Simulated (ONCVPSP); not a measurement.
# Building the ONCV potential for Sc (Z = 21) (BLYP, scalar-relativistic).

```json
{
  "Element": "scandium (Sc)",
  "Generator": "ONCVPSP 4.0.1",
  "Type": "optimised norm-conserving Vanderbilt (ONCV)",
  "Functional": "BLYP",
  "Relativity": "scalar-relativistic",
  "Frozen core": "[Ne]",
  "Valence charge": "11",
  "Reference configuration": "3s2 3p6 3d1 4s1 4p1",
  "Partial waves": "3s+4s: rc 2.05 bohr, ncon 4, nbas 8, qcut 7.5 1/bohr, 2 projectors; 3p+4p: rc 1.95 bohr, ncon 3, nbas 7, qcut 8.6 1/bohr, 3 projectors, debl 0.5 Ha; 3d: rc 1.90 bohr, ncon 3, nbas 7, qcut 10 1/bohr, 2 projectors, debl 3.3 Ha",
  "Local potential": "polynomial inside 1.70 bohr (lpopt 5, dvloc0 6 Ha)",
  "Core correction": "polynomial model core, fcfact 0.25"
}
```

All-electron outer shells of the reference configuration (BLYP, scalar-relativistic, ld1.x):

| shell | level (eV) | outermost node (bohr) | outermost maximum (bohr) |
| --- | --- | --- | --- |
| 2s | -475.51 | 0.10 | 0.28 |
| 2p | -389.65 | – | 0.23 |
| 3s | -56.03 | 0.42 | 0.92 |
| 3p | -34.68 | 0.39 | 0.97 |
| 4s | -4.77 | 1.32 | 3.02 |
| 3d | -4.27 | – | 1.10 |
| 4p | -1.87 | 1.49 | 3.93 |

Question: Does the generator finish with these settings?

Answer: Yes, a potential is produced and its reference levels are reproduced.

Question: Estimate the cutoffs (Ha) at which the residual kinetic energy of the hardest occupied pseudo-wave falls to 1 and 0.1 mHa per electron.

Answer: 29 Ha and 34 Ha.

Question: What does a ghost test show?

Answer: No bound ghost flagged; no localised positive-energy state flagged.

Question: Which valence shell sets the plane-wave cutoff?

Answer: 3d: 29 Ha for 1 mHa per electron, against 18 Ha for 3p.

Its largest configuration-test error is -1.9 meV (3s2 3p6 3d1 4s0 4p0). 1 of 4 tests not solved or not reliable.

Cost: the ONCVPSP run behind this took 4.2 s of wall time on one thread (processor not recorded).
